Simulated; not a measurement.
Reactions of `C[N]=[Mo]([NH2])(=[O])[F]`.

Program: an electronic-structure code. Geometries: PBE0-D4/def2-TZVP. ΔE: electronic, gas phase. CCSD(T)/CBS is the MP2 limit (def2-TZVPP, def2-QZVPP) plus CCSD(T) − MP2 in def2-TZVPP, frozen cores. This one scheme is used for every species. DFT in def2-TZVPP. Elements past krypton have def2 core potentials. For Mo outer-core shells are correlated without core-valence functions, which leaves a few kJ/mol of doubt a bond. One conformer a species, not always the lowest.

```tsv
reaction	CCSD(T)/CBS(def2) (kJ/mol)
`C[N]=[Mo]([NH2])(=[O])[F]` + HCl → `C[N]=[Mo](=[O])([F])[Cl]` + NH₃	-66
`C[N]=[Mo]([NH2])(=[O])[F]` + `CNC` → `C[N]=[Mo]([NH2])(=[O])[N](C)C` + H–F	42
`C[N]=[Mo]([NH2])(=[O])[F]` + NH₃ → `C[N]=[Mo]([NH2])([NH2])=[O]` + H–F	63
`C[N]=[Mo]([NH2])(=[O])[F]` + `C[N](C)[Mo](=[O])(=[O])[F]` → `C[N]=[Mo]([NH2])(=[O])[N](C)C` + `[O]=[Mo](=[O])([F])[F]`	38
`C[N]=[Mo]([NH2])(=[O])[F]` + HCl → `C[N]=[Mo]([NH2])(=[O])[Cl]` + H–F	?
`C[N]=[Mo]([NH2])(=[O])[F]` + CH₃OH → `C[N]=[Mo](=[O])([F])[O]C` + NH₃	-38
`C[N]=[Mo]([NH2])(=[O])[F]` + H₂O → `C[N]=[Mo](=[O])([OH])[F]` + NH₃	?
```

Task: Fill in the missing values. (An estimate is asked.)

Result: The calculation gave: `C[N]=[Mo]([NH2])(=[O])[F]` + HCl → `C[N]=[Mo]([NH2])(=[O])[Cl]` + H–F: -23.8 kJ/mol; `C[N]=[Mo]([NH2])(=[O])[F]` + H₂O → `C[N]=[Mo](=[O])([OH])[F]` + NH₃: -21.8 kJ/mol.

Largest T1 diagnostic: 0.025, for `[O]=[Mo](=[O])([F])[F]`.

Wall times of runs on species here (2 to 13 atoms): CCSD(T)/def2-QZVPP single point (5 runs), 0.75 to 87 s each on 2 threads; PBE0-D4/def2-TZVP vibrational analysis (14 runs), 0.8 s to 5 min each on 2 to 8 threads, plus one NVIDIA H100 GPU for 2 of the runs. They ran on various AMD EPYC and Arm Neoverse processors (where recorded). Some hosts and some GPUs were shared, and the program was a development build.
